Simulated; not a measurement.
Born–Oppenheimer molecular dynamics of AlH3LiNO (7 atoms, charge 0, multiplicity 1). It starts at the highest image of a converged band, a first-order saddle point between two minima.

Theory: RKS PBE0-D4/def2-SVP.

```yaml
ensemble: NVE (velocity Verlet)
time_step: 0.5 fs
steps_asked: 200
starting_velocities_drawn_for: 300 K
seed: 4856
```

Frames 1 fs apart, positions in Å, forces in eV/Å.

Velocities at 0.0 fs (Å/ps):

```
Li -0.77 1.51 4.95
O 0.48 2.15 -6.04
Al -2.14 -4.21 -1.05
N 5.85 1.90 5.47
H -2.16 9.96 -4.73
H -11.22 6.57 13.51
H -12.94 25.08 5.00
```

```xyz
7
Properties=species:S:1:pos:R:3:forces:R:3 time_fs=0.0 energy_less_start_eV=0.000 T=300
Li -1.352 -2.492 -1.536 0.00 0.00 0.01
O -0.718 -1.118 -0.971 0.00 0.00 -0.01
Al -0.082 0.357 -0.486 0.00 0.00 0.00
N 0.654 0.695 1.136 0.01 0.00 0.00
H -0.114 1.580 -1.511 0.00 0.00 0.00
H 0.072 0.708 1.970 0.00 0.00 0.00
H 1.539 0.270 1.398 0.00 0.00 0.00
7
Properties=species:S:1:pos:R:3:forces:R:3 time_fs=1.0 energy_less_start_eV=0.022 T=267
Li -1.353 -2.491 -1.531 -0.02 -0.04 -0.01
O -0.717 -1.116 -0.977 -0.04 -0.09 -0.01
Al -0.084 0.353 -0.487 0.15 0.31 0.11
N 0.660 0.697 1.142 -1.52 0.45 0.04
H -0.116 1.590 -1.516 0.00 -0.13 0.10
H 0.062 0.715 1.982 0.40 -0.02 -0.55
H 1.528 0.294 1.403 1.03 -0.48 0.32
7
Properties=species:S:1:pos:R:3:forces:R:3 time_fs=2.0 energy_less_start_eV=0.056 T=216
Li -1.353 -2.489 -1.526 -0.04 -0.09 -0.03
O -0.717 -1.114 -0.983 -0.08 -0.18 -0.02
Al -0.086 0.349 -0.488 0.30 0.60 0.22
N 0.664 0.700 1.147 -2.42 0.67 -0.06
H -0.118 1.598 -1.520 0.00 -0.23 0.19
H 0.055 0.721 1.990 0.62 -0.04 -0.82
H 1.526 0.314 1.411 1.62 -0.74 0.52
7
Properties=species:S:1:pos:R:3:forces:R:3 time_fs=3.0 energy_less_start_eV=0.053 T=219
Li -1.354 -2.488 -1.521 -0.06 -0.13 -0.05
O -0.716 -1.112 -0.989 -0.11 -0.26 -0.03
Al -0.088 0.345 -0.489 0.45 0.84 0.34
N 0.667 0.702 1.153 -2.15 0.48 -0.18
H -0.121 1.605 -1.521 0.00 -0.31 0.25
H 0.053 0.727 1.990 0.60 -0.05 -0.75
H 1.538 0.327 1.425 1.28 -0.58 0.42
7
Properties=species:S:1:pos:R:3:forces:R:3 time_fs=4.0 energy_less_start_eV=0.037 T=243
Li -1.355 -2.487 -1.516 -0.07 -0.17 -0.07
O -0.716 -1.110 -0.995 -0.14 -0.33 -0.03
Al -0.090 0.342 -0.489 0.58 1.03 0.45
N 0.669 0.705 1.158 -0.98 0.03 -0.38
H -0.123 1.608 -1.521 0.00 -0.35 0.28
H 0.058 0.733 1.984 0.35 -0.05 -0.35
H 1.563 0.335 1.442 0.27 -0.16 0.10
7
Properties=species:S:1:pos:R:3:forces:R:3 time_fs=5.0 energy_less_start_eV=0.052 T=220
Li -1.356 -2.486 -1.511 -0.09 -0.21 -0.08
O -0.716 -1.109 -1.001 -0.16 -0.39 -0.03
Al -0.092 0.338 -0.490 0.70 1.17 0.58
N 0.670 0.708 1.163 0.38 -0.41 -0.74
H -0.125 1.608 -1.518 -0.01 -0.35 0.28
H 0.065 0.738 1.973 -0.06 -0.03 0.25
H 1.590 0.341 1.460 -0.76 0.23 -0.25
7
Properties=species:S:1:pos:R:3:forces:R:3 time_fs=6.0 energy_less_start_eV=0.090 T=162
Li -1.357 -2.485 -1.507 -0.11 -0.25 -0.10
O -0.716 -1.107 -1.007 -0.18 -0.44 -0.03
Al -0.093 0.336 -0.490 0.80 1.24 0.70
N 0.671 0.711 1.168 1.32 -0.68 -1.13
H -0.128 1.605 -1.512 -0.01 -0.31 0.25
H 0.072 0.742 1.966 -0.44 -0.02 0.78
H 1.611 0.350 1.475 -1.39 0.45 -0.48
7
Properties=species:S:1:pos:R:3:forces:R:3 time_fs=7.0 energy_less_start_eV=0.107 T=137
Li -1.359 -2.485 -1.502 -0.12 -0.28 -0.11
O -0.716 -1.106 -1.014 -0.18 -0.46 -0.02
Al -0.094 0.333 -0.491 0.87 1.25 0.84
N 0.673 0.713 1.171 1.50 -0.74 -1.31
H -0.130 1.599 -1.503 -0.01 -0.24 0.19
H 0.075 0.747 1.965 -0.56 0.00 0.94
H 1.618 0.362 1.487 -1.50 0.47 -0.54
7
Properties=species:S:1:pos:R:3:forces:R:3 time_fs=8.0 energy_less_start_eV=0.089 T=164
Li -1.360 -2.485 -1.498 -0.13 -0.30 -0.12
O -0.716 -1.105 -1.020 -0.18 -0.46 0.00
Al -0.095 0.331 -0.491 0.92 1.21 0.98
N 0.676 0.715 1.174 0.83 -0.59 -1.17
H -0.132 1.590 -1.493 -0.01 -0.13 0.11
H 0.073 0.751 1.973 -0.35 -0.01 0.62
H 1.611 0.379 1.493 -1.07 0.30 -0.43
7
Properties=species:S:1:pos:R:3:forces:R:3 time_fs=9.0 energy_less_start_eV=0.074 T=186
Li -1.362 -2.486 -1.494 -0.14 -0.33 -0.13
O -0.716 -1.105 -1.026 -0.16 -0.44 0.03
Al -0.095 0.330 -0.490 0.94 1.11 1.12
N 0.680 0.717 1.176 -0.51 -0.28 -0.91
H -0.135 1.581 -1.482 -0.02 -0.01 0.01
H 0.068 0.756 1.988 0.05 -0.03 0.03
H 1.594 0.399 1.495 -0.16 -0.03 -0.14
7
Properties=species:S:1:pos:R:3:forces:R:3 time_fs=10.0 energy_less_start_eV=0.096 T=152
Li -1.363 -2.487 -1.490 -0.15 -0.34 -0.13
O -0.716 -1.104 -1.032 -0.14 -0.40 0.06
Al -0.095 0.329 -0.489 0.95 0.98 1.23
N 0.683 0.718 1.178 -2.00 0.08 -0.76
H -0.138 1.571 -1.471 -0.02 0.13 -0.10
H 0.062 0.760 2.002 0.41 -0.05 -0.52
H 1.576 0.419 1.496 0.95 -0.40 0.22
7
Properties=species:S:1:pos:R:3:forces:R:3 time_fs=11.0 energy_less_start_eV=0.130 T=101
Li -1.365 -2.488 -1.486 -0.15 -0.35 -0.13
O -0.716 -1.104 -1.038 -0.10 -0.34 0.10
Al -0.095 0.328 -0.488 0.93 0.82 1.31
N 0.685 0.719 1.179 -2.88 0.29 -0.70
H -0.141 1.562 -1.461 -0.03 0.26 -0.19
H 0.061 0.763 2.011 0.58 -0.06 -0.82
H 1.567 0.434 1.499 1.65 -0.61 0.44
```

Of the whole run (100 fs, mean temperature of the second half 425 K): The conserved energy stayed within 0.23 meV per atom of its start (net change 0.078 meV per atom), so the integration is sound. The system heated up, since it started high on the potential surface and ran downhill. A run of 0.1 ps of so small a system gives no equilibrium averages. The orbitals stay closed-shell, which can raise the energy where a bond breaks towards radicals; this wasn't checked here.

The run took 8.3 min on 1 thread of Arm Neoverse V1 (shared host), peak memory 0.13 GiB.
